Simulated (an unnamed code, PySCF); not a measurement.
Molecule: PO, net charge 0, doublet state. SMILES: O=[P]
Geometry: optimised at B3LYP-D3(BJ)/def2-TZVP (unnamed code).

Wanted: atomisation energy, in kcal/mol. Terms: non-relativistic; 6-31G* and kin with 6d, 5d where marked; UHF or UKS for open shells; no spin-orbit coupling; atomisation electronic, to ground-state atoms. Ab initio and DFT rows: single points at B3LYP-D3(BJ) geometries (unnamed code).

| species | coefficient | E at B3LYP/6-31G* (unnamed code), Eh | E at M06-2X/def2-TZVPD (PySCF), Eh |
|---|---|---|---|
| O=[P] | -1 | -416.53016 | -416.53625 |
| O atom | +1 | -75.06062 | -75.06660 |
| P atom | +1 | -341.25809 | -341.24157 |

 1 Eh = 627.5095 kcal/mol.

Problem. Compute it at each level from the table.

Solution. 
- B3LYP/6-31G*: the sum of coefficient times E is 0.21145 Eh, or 132.69 kcal/mol. Result: 132.7 kcal/mol.
- M06-2X/def2-TZVPD: the sum of coefficient times E is 0.22808 Eh, or 143.12 kcal/mol. Result: 143.1 kcal/mol.
